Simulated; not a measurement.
CH4BBrO (`COBBr`). The species carries charge 0 and has multiplicity 1. Geometry: relaxed with PBE0-D4/def2-TZVP. It is one conformer, not always the lowest.

```xyz
8

C    -0.630    0.722    0.630
O     0.178   -0.434    0.484
B     0.690   -0.790   -0.691
Br    1.770   -2.374   -0.768
H    -0.152    1.392    1.345
H    -0.764    1.237   -0.324
H    -1.602    0.418    1.021
H     0.510   -0.171   -1.697
```

(1) What is the dipole moment at B3LYP/def2-TZVPP? (Estimate.)

(2) And with PBE, r2SCAN, ωB97M-V? (An estimate is asked.)

(3) Give the Mulliken charges with B3LYP, r2SCAN, PBE in def2-TZVPP. (Best estimate.)

Answers

(1) The calculation gave: 2.88 D, with components (-1.65, 2.34, 0.35) D in this frame, pointing from negative to positive charge.

(2) The calculation gave: PBE 2.76 D, r2SCAN 2.87 D, ωB97M-V 2.93 D.

(3) Computed: 
```json
{"atom": "C1", "B3LYP": "-0.10", "r2SCAN": "0.02", "PBE": "-0.11"}
{"atom": "O2", "B3LYP": "-0.23", "r2SCAN": "-0.24", "PBE": "-0.16"}
{"atom": "B3", "B3LYP": "0.10", "r2SCAN": "0.14", "PBE": "0.06"}
{"atom": "Br4", "B3LYP": "-0.12", "r2SCAN": "-0.11", "PBE": "-0.10"}
{"atom": "H5", "B3LYP": "0.12", "r2SCAN": "0.07", "PBE": "0.12"}
{"atom": "H6", "B3LYP": "0.09", "r2SCAN": "0.05", "PBE": "0.08"}
{"atom": "H7", "B3LYP": "0.12", "r2SCAN": "0.07", "PBE": "0.12"}
{"atom": "H8", "B3LYP": "0.02", "r2SCAN": "-0.01", "PBE": "0.00"}
```

B3LYP here is the variant with VWN-RPA as its local correlation; programs differ in this.

Wall times of runs on this molecule (8 atoms): PBE0-D4/def2-TZVPP single point, 1.4 s; B97M-V/def2-TZVPP single point, 3.9 s; wB97M-V/def2-TZVPP single point, 4.8 s; PBE0-D4/def2-TZVP relaxation, 11 s; PBE0-D4/def2-TZVP vibrational analysis, 51 s. They ran on 2 threads (processor not recorded). The program was a development build.
